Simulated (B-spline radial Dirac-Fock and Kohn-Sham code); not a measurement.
# L2 emission of Ac²⁺

System: Ac²⁺, configuration [Rn] 7s1.

Level of theory: independent-particle rates on relativistic LDA orbitals of the hole state (multipoles up to L = 3, Coulomb Auger matrix elements, transition energies from Dirac-Fock); a radial B-spline solver.

| line | multipole | energy (eV) | width (meV) | share (%) |
| --- | --- | --- | --- | --- |
| Lη (L2-M1) | E1 | 14072.7 | 74.6 | 2.08 |
| L2-M3 | E2 | 15159.5 | 3.60 | 0.101 |
| Lβ1 (L2-M4) | E1 | 15710.4 | 2760 | 77.0 |
| Lγ5 (L2-N1) | E1 | 17806.0 | 20.1 | 0.561 |
| L2-N3 | E2 | 18152.1 | 1.06 | 0.0296 |
| Lγ1 (L2-N4) | E1 | 18401.3 | 603 | 16.8 |
| L2-N6 | E2 | 18765.5 | 3.43 | 0.0959 |
| L2-O1 | E1 | 18803.5 | 5.03 | 0.140 |
| Lγ6 (L2-O4) | E1 | 18997.9 | 110 | 3.08 |
| L2-P1 | E1 | – | 1.04 | 0.0291 |

The listed lines hold 100.0 % of the radiative rate. A dash stands for an energy that rests on an unreliable hole state. The radiative width is 3.58 eV in the length form and 3.67 eV in the velocity form; the two differ because the transition energies are not eigenvalue differences of the potential that gave the orbitals.

Values without a named source are computed, but for edge energies of neutral atoms, which are taken from tables.
